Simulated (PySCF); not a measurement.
## NMR parameters of SiEt2(NHiPr)2

SiEt2(NHiPr)2, C10H26N2Si, point group C1.

Geometry:
| atom | x (Å) | y (Å) | z (Å) |
| --- | --- | --- | --- |
| Si1 | 0.083 | 0.148 | 0.506 |
| C2 | 0.386 | 0.140 | 2.380 |
| C3 | 0.515 | 1.480 | 3.100 |
| H4 | 1.295 | -0.467 | 2.546 |
| H5 | -0.433 | -0.451 | 2.828 |
| H6 | 0.707 | 1.349 | 4.177 |
| H7 | 1.335 | 2.091 | 2.694 |
| H8 | -0.402 | 2.085 | 3.013 |
| C9 | 1.703 | 0.459 | -0.416 |
| C10 | 2.350 | 1.807 | -0.113 |
| H11 | 1.499 | 0.370 | -1.495 |
| H12 | 2.403 | -0.361 | -0.178 |
| H13 | 3.225 | 1.999 | -0.755 |
| H14 | 1.637 | 2.634 | -0.261 |
| H15 | 2.698 | 1.867 | 0.930 |
| N16 | -1.093 | 1.405 | 0.266 |
| C17 | -1.875 | 1.748 | -0.910 |
| C18 | -3.203 | 0.992 | -0.961 |
| C19 | -1.079 | 1.527 | -2.188 |
| H20 | -1.488 | 1.785 | 1.118 |
| H21 | -2.109 | 2.829 | -0.854 |
| H22 | -3.016 | -0.086 | -1.093 |
| H23 | -3.835 | 1.336 | -1.795 |
| H24 | -3.769 | 1.130 | -0.027 |
| H25 | -0.825 | 0.462 | -2.303 |
| H26 | -1.668 | 1.830 | -3.067 |
| H27 | -0.147 | 2.111 | -2.181 |
| N28 | -0.602 | -1.358 | -0.063 |
| C29 | 0.020 | -2.640 | -0.369 |
| C30 | 0.996 | -3.108 | 0.709 |
| C31 | 0.676 | -2.643 | -1.748 |
| H32 | -1.579 | -1.454 | 0.193 |
| H33 | -0.797 | -3.382 | -0.406 |
| H34 | 1.861 | -2.429 | 0.781 |
| H35 | 1.386 | -4.115 | 0.490 |
| H36 | 0.507 | -3.134 | 1.694 |
| H37 | 1.525 | -1.944 | -1.786 |
| H38 | 1.055 | -3.644 | -2.006 |
| H39 | -0.048 | -2.336 | -2.518 |

GIAO calculations in PySCF 2.14.0 with density-fitted response routines on the PBE0-D3(BJ)/def2-SVP structure: isolated species, non-relativistic, equivalent atoms averaged; basis pcSseg-1.

(1) Give the isotropic shieldings (ppm) with KT2, PBE0.

(2) And the chemical shifts, against references computed in the same way?

(3) Which part of the shielding of Si1 depends on the functional?

## Answers

(1) 
```
                                          atoms                             environment    KT2   PBE0
                                            Si1              silicon bonded to 2 C, 2 N  370.2  360.4
                                        N16/N28             nitrogen bonded to C, Si, H  193.7  203.5
                                        C17/C29              carbon bonded to 2 C, N, H  133.0  137.6
                                C18/C19/C30/C31                 carbon bonded to C, 3 H  154.0  156.1
                                          C2/C9             carbon bonded to C, Si, 2 H  163.8  168.2
                                         C3/C10                 carbon bonded to C, 3 H  171.2  173.6
                                        H21/H33   hydrogen on a carbon bonded to 2 C, N  27.98  28.31
H22/H23/H24/H25/H26/H27/H34/H35/H36/H37/H38/H39        hydrogen on a carbon bonded to C  29.95  30.10
                           H6/H7/H8/H13/H14/H15        hydrogen on a carbon bonded to C  30.07  30.22
                                        H20/H32  hydrogen on a nitrogen bonded to C, Si  30.22  30.65
                                  H4/H5/H11/H12    hydrogen on a carbon bonded to C, Si  30.42  30.68
                             HOMO–LUMO gap (eV)                                       –   5.03   7.20
```

(2) 
| atoms | nucleus, reference | KT2 | PBE0 |
| --- | --- | --- | --- |
| Si1 | 29Si, TMS | -9.2 | -8.4 |
| N16/N28 | 15N, NH3 | 70.6 | 62.1 |
| C17/C29 | 13C, TMS | 50.2 | 46.8 |
| C18/C19/C30/C31 | 13C, TMS | 29.2 | 28.3 |
| C2/C9 | 13C, TMS | 19.4 | 16.2 |
| C3/C10 | 13C, TMS | 12.1 | 10.8 |
| H21/H33 | 1H, TMS | 3.20 | 2.96 |
| H22/H23/H24/H25/H26/H27/H34/H35/H36/H37/H38/H39 | 1H, TMS | 1.22 | 1.16 |
| H6/H7/H8/H13/H14/H15 | 1H, TMS | 1.11 | 1.04 |
| H20/H32 | 1H, TMS | 0.95 | 0.62 |
| H4/H5/H11/H12 | 1H, TMS | 0.76 | 0.58 |

(3) Diamagnetic: KT2 892, PBE0 888 ppm; paramagnetic: KT2 -522, PBE0 -527 ppm.

Experimental scales use liquid or dissolved standards, which lie at an offset from isolated NH3 (liquid NH3: subtract about 20 ppm).

Wall times with 39 atoms in the input: KT2/pcSseg-1 NMR shielding, 92 s; PBE0/pcSseg-1 NMR shielding, 1.7 min. They ran on 2 threads of Intel Xeon 6975P-C. This isn't a like-for-like benchmark. The hosts were shared with other jobs.
